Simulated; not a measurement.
Basis sets compared for Co(NO)(CO)3 (CoC3NO4). The state is a singlet with charge 0. Geometry r2SCAN-D4/def2-SVP. The program on 4 threads of Intel Xeon 6975P-C on a shared host; times are rough, and most runs start from earlier orbitals.

```csv
atom,x (Å),y (Å),z (Å)
Co1,0.147,-0.031,-0.067
N2,1.619,-0.353,-0.727
O3,2.651,-0.581,-1.187
C4,-0.263,1.708,0.066
O5,-0.503,2.827,0.141
C6,-0.079,-0.642,1.602
O7,-0.198,-1.044,2.670
C8,-1.249,-0.718,-0.955
O9,-2.126,-1.167,-1.542
```

Binding counts from free atoms (Co quartet, N quartet, O triplet, C triplet) in the same basis, without a counterpoise term.

| level | functions | energy (Eh) | HOMO (eV) | LUMO (eV) | binding per atom (eV) | wall time |
| --- | --- | --- | --- | --- | --- | --- |
| PBE-D4/def2-SVP | 143 | -1851.5953 | -6.23 | -3.21 | 5.91 | 0.85 s |
| PBE-D4/def2-TZVP | 293 | -1852.3405 | -6.45 | -3.41 | 5.74 | 1.9 s |
| r2SCAN-D4/def2-TZVP (with forces) | 293 | -1852.7849 | -6.62 | -3.35 | 5.34 | 3.6 s |
| PBE0-D4/def2-SVP | 143 | -1851.4728 | -7.31 | -2.18 | 5.20 | 1.4 s |

Task: Estimate the rows for PBE-D4/def2-TZVPD, r2SCAN-D4/def2-TZVPD, PBE0-D4/def2-TZVPD.

Result: 
```json
{"level": "PBE-D4/def2-TZVPD", "functions": "356", "energy (Eh)": "-1852.3428", "HOMO (eV)": "-6.49", "LUMO (eV)": "-3.46", "binding per atom (eV)": "5.73", "wall time": "2.9 s"}
{"level": "r2SCAN-D4/def2-TZVPD", "functions": "356", "energy (Eh)": "-1852.7864", "HOMO (eV)": "-6.64", "LUMO (eV)": "-3.38", "binding per atom (eV)": "5.34", "wall time": "4.8 s"}
{"level": "PBE0-D4/def2-TZVPD", "functions": "356", "energy (Eh)": "-1852.2177", "HOMO (eV)": "-7.49", "LUMO (eV)": "-2.35", "binding per atom (eV)": "5.11", "wall time": "5.5 s"}
```
